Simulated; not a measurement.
The numbers below are computed, except where a source is named.
Valence configurations of Pa II (all share [Rn]). Code: a radial shooting solver on a logarithmic mesh with Libxc functionals. Model: Dirac Kohn-Sham, PBE, spin-unpolarised, spherical densities, finite nucleus; open shells fill j = l - 1/2 first; Fermi nuclear charge, rms radius 5.6995 fm. Order these by energy: 5f1.5 6d0.5 7s2; 5f1.5 6d0.5 7p2; 5f2 7s2; 5f3 7s1; 5f2 6d1 7s1; 5f2 7s1 7p1; 5f1 6d1 7s2; 5f1 6d2 7s1; 5f2 7p2; 5f1 6d1 7s1 7p1.

Answer. From the lowest, in eV above it: 5f2 7s2 0.000; 5f1.5 6d0.5 7s2 0.602; 5f2 6d1 7s1 0.887; 5f3 7s1 1.445; 5f1 6d1 7s2 1.708; 5f1 6d2 7s1 2.090; 5f2 7s1 7p1 3.307; 5f1 6d1 7s1 7p1 5.230; 5f2 7p2 6.657; 5f1.5 6d0.5 7p2 7.479. NIST lists [Rn] 5f2 7s2 as the ground configuration; this level of theory agrees among the configurations tried. The energies are those of spherical spin-averaged densities, not of single terms.

Time and hardware: 10 timed runs behind this took 0.19 to 0.26 s of wall time each (median 0.21 s), on one thread (processor not recorded).
